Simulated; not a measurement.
Valence configurations of the curium ion Cm+ (all share [Rn]). Method: Dirac Kohn-Sham, PBE, spin-unpolarised, spherical densities, point nucleus; open shells are shared between the two j in proportion to 2j + 1; computed with a radial shooting solver on a logarithmic mesh with Libxc functionals. Energies are relative to 5f7 7s2; eigenvalues in eV.

valence              E (eV)  e(5f5/2)  e(5f7/2)  e(6d3/2)  e(6d5/2)  e(7p1/2)
5f7 7s2               0.000   -15.162   -13.757         -         -         -
5f6 7s2 7p1          11.163   -22.289   -20.783         -         -    -8.394
5f5.5 6d0.5 7s2 7p1  16.260   -24.427   -22.876   -13.226   -12.182    -8.563
5f8 7s1              -1.954   -10.075    -8.769         -         -         -
5f8 6d1               0.600    -9.081    -7.781    -6.365    -5.837         -
5f7 6d1 7s1           1.936   -13.816   -12.418    -8.263    -7.566         -
5f7 7p2               9.318   -18.033   -16.620         -         -    -8.224
5f6 6d1 7p2          17.094   -22.069   -20.567   -12.615   -11.651    -8.592
5f6 6d1 7s2           7.070   -19.249   -17.753   -10.422    -9.543         -
5f7 6d0.5 7s1.5       0.940   -14.472   -13.071    -8.689    -7.967         -

NIST lists [Rn] 5f7 7s2 as the ground configuration; this level of theory puts 5f8 7s1 lower, by 1.954 eV. The energies are those of spherical spin-averaged densities, not of single terms.

Timing: 10 timed runs behind this needed 0.21 to 0.24 s of wall time each (median 0.23 s), on one thread (processor not recorded).
